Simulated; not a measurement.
Results of a calculation; reference values are marked as such.
Ra3+, configuration [Hg] 6p5 (the NIST ground configuration).

Level of theory: scalar-relativistic Kohn-Sham, SCAN, spin-polarised, spherical densities, finite nucleus; open shells are filled with parallel spins first (spin-orbit coupling, left out, can overturn this in heavy ions); meta-GGA in the generalised Kohn-Sham scheme; Fermi nuclear charge, rms radius 5.7211 fm (a radial shooting solver on a logarithmic mesh with Libxc functionals).

Energy parts (hartree):
| part | energy |
|---|---|
| total | -24964.9724 |
| kinetic | 28832.9805 |
| electron-nucleus | -62685.3010 |
| Hartree | 9324.4302 |
| exchange-correlation | -437.0822 |

Orbitals (lengths in bohr, moments of r in powers of bohr; <r^-3> diverges for s and p1/2; r(max) is where P^2 peaks; r(90%) holds 90 % of the orbital's charge):
| orbital | occ. | eigenvalue (hartree) | r(90%) | r(max) | <r^-3> |
|---|---|---|---|---|---|
| 1s up | 1 | -3831.563 | 0.0268 | 0.008783 | - |
| 1s down | 1 | -3831.562 | 0.0268 | 0.008783 | - |
| 2s up | 1 | -706.1775 | 0.0954 | 0.05162 | - |
| 2s down | 1 | -706.1767 | 0.0954 | 0.05162 | - |
| 2p up | 3 | -595.2623 | 0.0922 | 0.04363 | 39430 |
| 2p down | 3 | -595.2611 | 0.0922 | 0.04363 | 39430 |
| 3s up | 1 | -176.4128 | 0.232 | 0.1457 | - |
| 3s down | 1 | -176.4119 | 0.232 | 0.1457 | - |
| 3p up | 3 | -145.1048 | 0.241 | 0.1474 | 9408 |
| 3p down | 3 | -145.1037 | 0.241 | 0.1474 | 9408 |
| 3d up | 5 | -115.9358 | 0.227 | 0.1205 | 1083 |
| 3d down | 5 | -115.9346 | 0.227 | 0.1205 | 1083 |
| 4s up | 1 | -44.25071 | 0.491 | 0.3259 | - |
| 4s down | 1 | -44.24949 | 0.491 | 0.3259 | - |
| 4p up | 3 | -33.96372 | 0.532 | 0.3460 | 2409 |
| 4p down | 3 | -33.96260 | 0.532 | 0.3460 | 2409 |
| 4d up | 5 | -22.91230 | 0.569 | 0.3501 | 250.7 |
| 4d down | 5 | -22.91075 | 0.569 | 0.3501 | 250.7 |
| 4f up | 7 | -11.01389 | 0.605 | 0.3084 | 54.29 |
| 4f down | 7 | -11.01171 | 0.605 | 0.3084 | 54.29 |
| 5s up | 1 | -9.93935 | 1.04 | 0.6893 | - |
| 5s down | 1 | -9.93860 | 1.04 | 0.6893 | - |
| 5p down | 3 | -6.87412 | 1.18 | 0.7656 | 522.6 |
| 5p up | 3 | -6.87367 | 1.18 | 0.7652 | 523.0 |
| 5d up | 5 | -3.48041 | 1.46 | 0.8775 | 42.48 |
| 5d down | 5 | -3.47640 | 1.45 | 0.8776 | 42.62 |
| 6s up | 1 | -2.18978 | 2.36 | 1.515 | - |
| 6s down | 1 | -2.14715 | 2.35 | 1.505 | - |
| 6p up | 3 | -1.46987 | 2.83 | 1.793 | 83.52 |
| 6p down | 2 | -1.42898 | 2.85 | 1.818 | 82.70 |

The highest occupied level is 6p down at -38.884 eV. The density falls to 0.001 e/bohr^3 at r = 3.72 bohr. Spin moment in Bohr magnetons: 1.

The calculation behind this took 0.35 s of wall time on one thread (processor not recorded).
